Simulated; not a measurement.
Problem. These are the eigenvalues of the occupied orbitals of an atom or ion with whole-number occupations (eV). Method: scalar-relativistic Kohn-Sham, r2SCAN, spin-polarised, spherical densities, finite nucleus; meta-GGA in the generalised Kohn-Sham scheme; Fermi nuclear charge, rms radius of each element as measured or else 0.836 A^(1/3) + 0.57 fm; computed with a radial shooting solver on a logarithmic mesh with Libxc functionals.

orbital  eigenvalue
1s down   -128884.1
1s up     -128884.1
2s down   -24574.09
2s up     -24574.08
2p up     -20113.68
2p down   -20113.68
3s up     -6339.548
3s down   -6338.433
3p up     -5109.853
3p down   -5108.681
3d up     -4107.217
3d down   -4106.327
4s up     -1697.494
4s down   -1696.983
4p up     -1295.076
4p down   -1294.756
4d up     -911.7019
4d down   -911.2937
4f up     -515.1915
4f down   -514.2811
5s up     -420.7166
5s down   -417.5712
5p up     -294.6270
5p down   -290.2416
5d up     -166.1588
5d down   -160.8220
6s up      -97.6035
6s down    -93.4389
6p up      -65.1007
6p down    -62.3017
5f up      -47.9814

Which element is it, and in what charge state? The configuration may be excited. Open shells, if any, are filled with parallel spins first.

Solution. Z = 96, curium, charge +4: Cm4+ in [Rn] 5f6. The list shows which subshells hold electrons but not how many an open one holds; the 1s level, -4736.4 hartree, gives Z - s = 97.3 by -(Z - s)^2/2, which with screening and relativity narrows Z to a few neighbours, and the depths of the outer levels then fix element, charge and occupations together.

The run behind this needed 0.31 s of wall time on one thread (processor not recorded).
